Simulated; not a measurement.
The numbers below are computed, except where a source is named.
Ra III, 86 electrons, occupied as [Rn]. Code: a radial shooting solver on a logarithmic mesh with Libxc functionals. Model: scalar-relativistic Kohn-Sham, PBE, spin-polarised, spherical densities, finite nucleus; Fermi nuclear charge, rms radius 5.7211 fm.

Normalised radial functions P(r) = r R(r), r in bohr:

```
   r/bohr * 5d (the largest magnitude, 1.13, reaches the edge; | marks zero)
 0.002018                             *
 0.003261                             *
 0.005228                             *
 0.008381                             *
  0.01354                             *
  0.02171                             |*
  0.03509                             |  *
  0.05626                             |      *
  0.09019                             |         *
   0.1458                             |   *
   0.2337                 *           |
   0.3777                   *         |
   0.6055                             |                *
   0.9707                             |                          *
    1.569                             |           *
    2.515                             | *
    4.032                             *
    6.516                             *
    10.45                             *
```

5d: eigenvalue -81.610 eV, 2 radial nodes at r = 0.166, 0.461 bohr, <r> = 0.995 bohr, 90 % of the charge inside 1.46 bohr.

Run time: the calculation behind this took 0.33 s (wall time) on one thread (processor not recorded).
